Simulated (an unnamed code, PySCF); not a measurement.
CH₂Cl₂, charge +1, doublet, at a GFN2-xTB geometry (a state made from the parent by changing its charge; the spin is typed, not shown lowest). Base run: CASSCF(5,6)/cc-pVDZ in PySCF.

The PySCF input:
```python
from pyscf import gto, scf, mcscf
import numpy

mol = gto.M(
    atom='''
Cl   -1.484138    0.203656    0.009285
C     0.003790   -0.724832    0.055243
Cl    1.481947    0.215317   -0.041217
H     0.022023   -1.319393    0.988749
H    -0.007519   -1.454151   -0.777365
''',
    basis='cc-pvdz',
    charge=1,
    spin=1,
    verbose=4,
)

mf = scf.ROHF(mol)
mf.kernel()
mc = mcscf.CASSCF(mf, 6, 5)
mc.fix_spin_(ss=0.75)
mc.kernel()
occ = numpy.linalg.eigvalsh(mc.fcisolver.make_rdm1(mc.ci, mc.ncas, mc.nelecas))[::-1]
ss = mc.fcisolver.spin_square(mc.ci, mc.ncas, mc.nelecas)[0]
print('natural occupations', occ.round(4), ' <S^2>', round(ss, 4))
```

Programs used: unnamed code, PySCF; a row that names a program was run with it.

The base run was repeated with changes; each row names its change, and settings that it needs were set with it.

```
change                                                ΔE vs base (mEh)            natural occupations  <S^2> of the state
----------------------------------------------------  ----------------  -----------------------------  ------------------
base                                                             0.000  1.99 1.98 1.00 0.02 0.01 0.01                0.75
orbitals = fixed (CASCI); correction = SC-NEVPT2                -399.7  1.99 1.99 1.01 0.01 0.00 0.00                0.75
orbitals = fixed (CASCI)                                        42.349  1.99 1.99 1.01 0.01 0.00 0.00                0.75
code = unnamed; correction = SC-NEVPT2, all electrons            -378.0                              -                   -
solver = newton                                                  0.000  1.99 1.98 1.00 0.02 0.01 0.01                0.75
correction = SC-NEVPT2                                          -371.5  1.99 1.98 1.00 0.02 0.01 0.01                0.75
active space = 3 electrons, 3 orbitals                          21.479                 1.99 1.00 0.01                0.75
code = unnamed                                                  -13.776                              -                   -
state_average = 2 states                                           ___                              -                   -
active space = 7 electrons, 9 orbitals                             ___                            ___                0.75
conv_tol = 1e-5                                                    ___                            ___                0.75
```

Task: Complete the blanks.

Result: 
- state_average = 2 states, ΔE vs base (mEh): 7.860
- active space = 7 electrons, 9 orbitals, ΔE vs base (mEh): -38.391
- active space = 7 electrons, 9 orbitals, natural occupations: 1.98 1.97 1.96 1.00 0.04 0.03 0.01 0.01 0.00
- conv_tol = 1e-5, ΔE vs base (mEh): 2.892
- conv_tol = 1e-5, natural occupations: 1.99 1.98 1.00 0.02 0.01 0.00

Active orbitals are taken around the Fermi level unless the row says otherwise; CASSCF can end in different local minima, and two programs can end on different orbitals. State-averaged rows give the lowest state.

Open shells are given as the SCF converged; they aren't shown to be the lowest states, and a large step between rows can be another state.

The unnamed code warned in this series: other orbitals give a lower active-space energy.
